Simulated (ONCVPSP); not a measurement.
**Varying the ONCV potential for neptunium (Np)**

Base potential:

- Element: neptunium (Np)
- Generator: ONCVPSP 4.0.1
- Type: optimised norm-conserving Vanderbilt (ONCV)
- Functional: LDA (Perdew-Zunger)
- Relativity: scalar-relativistic
- Frozen core: [Xe] 4f14 5d10
- Valence charge: 15
- Reference configuration: 5f4 6s2 6p6 6d1 7s1.5 7p0.5
- Partial waves: 6s+7s: rc 2.10 bohr, ncon 4, nbas 7, qcut 5.2 1/bohr, 2 projectors; 6p+7p: rc 2.35 bohr, ncon 4, nbas 7, qcut 6.5 1/bohr, 2 projectors; 6d: rc 3.95 bohr, ncon 5, nbas 9, qcut 3.2 1/bohr, 2 projectors, debl 2.7 Ha; 5f: rc 1.55 bohr, ncon 3, nbas 8, qcut 12.6 1/bohr, 2 projectors, debl 0.3 Ha
- Local potential: polynomial inside 1.35 bohr (lpopt 5, dvloc0 0 Ha)
- Core correction: Teter function, fcfact 3.5, rcfact 1.35

Cutoffs, loose and tight: the cutoffs (Ha) at which the residual kinetic energy of the hardest occupied pseudo-wave falls to 1 and 0.1 mHa per electron. They do not see the model core or the augmentation charge, which bear on the density cutoff. Test errors are all-electron minus pseudo excitation energies from the reference, over the configurations 5f4 6s2 6p6 6d1 7s2 7p0; 5f4 6s2 6p6 6d1 7s1 7p0; 5f4 6s2 6p6 6d1 7s0 7p0; 5f4 6s1 6p6 6d1 7s2 7p0. A dash means not determined; rows that change the core or the reference have their own tests.

A true bound ghost makes a file unfit for plane-wave use even where its test errors are small: the radial tests pick states by their node count and pass the ghost by.

| change | outcome | cutoff, loose | cutoff, tight | bound ghosts | GHOST(+) flags above zero | largest test error (meV) |
| --- | --- | --- | --- | --- | --- | --- |
| base | generated | 51 Ha | 59 Ha | s, d | p | -105 |
| p: nbas 9 | generated | 51 Ha | 59 Ha | s, d | p | -106 |
| f: nproj 1 | generated | 51 Ha | 59 Ha | s, d | p | -106 |
| p: ncon 3, nbas 6 | generated | 51 Ha | 59 Ha | s, d | p | -107 |
| local potential polynomial inside 1.35 bohr (lpopt 5, dvloc0 3.5 Ha) | generated | 51 Ha | 59 Ha | s, d | none | -107 |

(1) What comes out with this change to the base: reference 5f4 6s2 6p6 6d1 7s2; wave 6p+7p: rc 2.35 bohr, ncon 4, nbas 7, qcut 6.5 1/bohr, 2 projectors becomes 6p: rc 2.35 bohr, ncon 4, nbas 7, qcut 6.5 1/bohr, 2 projectors, debl 3.7 Ha?

## Answers

(1) outcome: generated; cutoff, loose: 51 Ha; cutoff, tight: 59 Ha; bound ghosts: s, d; GHOST(+) flags above zero: p; largest test error (meV): -14 over the solved tests; 1 of 4 tests not solved or not reliable.

Cost: 5 timed runs behind this needed 7.5 to 9.7 s of wall time each (median 8.3 s), on one thread (processor not recorded).
